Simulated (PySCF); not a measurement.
PySCF was given this input:
```python
from pyscf import gto, scf, dft
import numpy

mol = gto.M(
    atom='''
Cl   -0.73927498   -1.61454827   -1.82718074
Ge   -0.19848263   -0.16397815    0.08629560
Cl    2.05412351   -0.43159502    0.15916763
Cl   -0.31402701    1.86919085   -0.91572080
Cl   -0.62720716    0.48561719    2.42129515
''',
    basis='aug-cc-pvdz',
    charge=-1,
    spin=1,
    verbose=4,
)
print('smallest overlap eigenvalue', numpy.linalg.eigvalsh(mol.intor('int1e_ovlp'))[0])

mf = dft.UKS(mol)
mf.xc = 'camb3lyp'
mf = mf.density_fit(auxbasis='def2-universal-jkfit')
mf.kernel()
```

What does this run give for the total energy, number of basis functions, HOMO energy, Mulliken (on the basis functions themselves) charges in atom order, <S^2>, nuclear repulsion energy?


- total energy = -3918.2196 Eh
- number of basis functions = 144
- HOMO energy = -3.66 eV
- Mulliken (on the basis functions themselves) charges in atom order = Cl1 -0.54, Ge2 1.04, Cl3 -0.48, Cl4 -0.48, Cl5 -0.54
- <S^2> = 0.758
- nuclear repulsion energy = 732.6024 Eh

These values belong to the state on which the SCF converged, which isn't shown to be the lowest.
